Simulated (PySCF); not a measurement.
Species: C5H7N5.
Atom-mapped SMILES: `[H]/[N:9]=[CH:8]\[c:7]1[nH:6][n:5][c:4](/[CH:3]=[N:2]/[CH3:1])[n:10]1` (hydrogens: H11, H12, H13 on C1; H14 on C3; H15 on N6; H16 on C8; H17 on N9)

All values: CAM-B3LYP/def2-SVPD (PySCF, non-relativistic), on one gas-phase PBE0-D3(BJ)/def2-SVP geometry that isn't relaxed in the solvent. The solvent is an IEF-PCM continuum (Bondi radii, 1.10 Å for H, scaled by 1.2). The model holds no explicit solvent molecules, cavitation or dispersion.

Gas phase at CAM-B3LYP/def2-SVPD: HOMO -8.85 eV, LUMO -0.78 eV, dipole 1.24 D.

**Question.** What does the continuum do to the energy, the frontier levels and the dipole at CAM-B3LYP/def2-SVPD in chloroform and acetonitrile?

**Answer.** 
| solvent | ε | E(solvent) − E(gas) (kcal/mol) | polarisation term (kcal/mol) | distortion of the solute (kcal/mol) | HOMO (eV) | LUMO (eV) | dipole (D) |
| --- | --- | --- | --- | --- | --- | --- | --- |
| chloroform | 4.711 | -10.32 | -11.90 | 1.58 | -8.81 | -0.69 | 1.57 |
| acetonitrile | 35.69 | -14.75 | -18.11 | 3.36 | -8.82 | -0.67 | 1.69 |

The first energy column is the sum of the next two and covers electrostatics alone. From chloroform to acetonitrile the lowering changes by a factor 1.43, Onsager's factor (ε − 1)/(2ε + 1) by 1.35 and ε itself by 7.6.

**Question.** Which radius a makes the point-dipole formula ΔE = −[(ε − 1)/(2ε + 1)]·μ²/a³ give the value in acetonitrile, with the gas-phase dipole?

**Answer.** μ = 0.489 au and |ΔE| = 0.02351 Eh give a = 0.90 Å; the farthest nucleus lies 4.41 Å from the centroid of the nuclei, so such a sphere wouldn't even hold the nuclei. The formula assumes a rigid point dipole at the centre of a sphere.

**Question.** How does the static polarisability (CAM-B3LYP/def2-SVPD, frozen core, with the continuum's full static response) change?

**Answer.** 
```
      medium  isotropic (au)  principal values (au)  ⟨r²⟩ of the electrons (bohr²)
         gas           100.8      57.1, 94.1, 151.3                         1933.8
  chloroform           124.0     69.7, 120.1, 182.3                         1933.6
acetonitrile           134.8     77.3, 133.0, 194.0                         1933.5
```

The isotropic value in acetonitrile is 1.34 times the gas-phase one; no cavity-field correction is applied. ⟨r²⟩ is taken about the centre of nuclear charge.

Shape of the structure used: `[H]/[N:9]=[CH:8]\[c:7]1[nH:6][n:5][c:4](/[CH:3]=[N:2]/[CH3:1])[n:10]1`: N2–C3–C4–N5 0°, N6–C7–C8–N9 180°.

Run times: 3 timed runs behind this (TDDFT CAM-B3LYP/def2-SVPD; inputs of 17 atoms) took 65 to 81 s of wall time each, on one thread of Arm Neoverse V1. The hosts were shared with other jobs, which can slow a run.
